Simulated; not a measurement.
Consider the cleavage of the Ge–Si bond: `C[SiH2][GeH2][SH]` + silanol → `[SiH3][O][GeH2][SH]` + `C[SiH3]`.

Calculated with an electronic-structure code (gas phase, PBE0-D4/def2-TZVP geometries, no zero-point term in ΔE). CBS: MP2 limit from def2 TZ/QZ plus the TZ coupled-cluster correction, frozen cores. This one scheme is used for every species. For Ge outer-core shells are correlated without core-valence functions, which leaves a few kJ/mol of doubt a bond. Scalar relativity is left out up to krypton. One conformer a species, not always the lowest.

```tsv
species	MP2/def2-TZVPP energy (Eh)
`C[SiH2][GeH2][SH]`	-2805.17907
`O[SiH3]`	-366.58654
`[SiH3][O][GeH2][SH]`	-2841.13956
`C[SiH3]`	-330.63965
```

Task: Work out ΔE.

Result: ΔE = (-2841.13956) + (-330.63965) − (-2805.17907) − (-366.58654) = -0.01360 Eh = -35.7 kJ/mol. CCSD(T)/CBS gives -28.7 kJ/mol.

Largest T1 diagnostic among the species: 0.012.

In def2-TZVPP, CCSD(T) changes the Hartree–Fock value by +19.7 kJ/mol (the triples alone add +1.4 kJ/mol) and MP2 changes it by +17.9 kJ/mol. From PBE to PBE0 (25 % exact exchange), in def2-TZVPP and without D4, ΔE moves by −3.9 kJ/mol.

Wall times of runs on species here (6 to 12 atoms): PBE0-D4/def2-TZVPP single point (4 runs), 0.7 to 5.5 s each; CCSD(T)/def2-TZVPP single point (4 runs), 3.9 s to 5.3 min each. They ran on 2 to 4 threads of Arm Neoverse V1 or Arm Neoverse V2 (where recorded). Some hosts were shared, and the program was a development build.
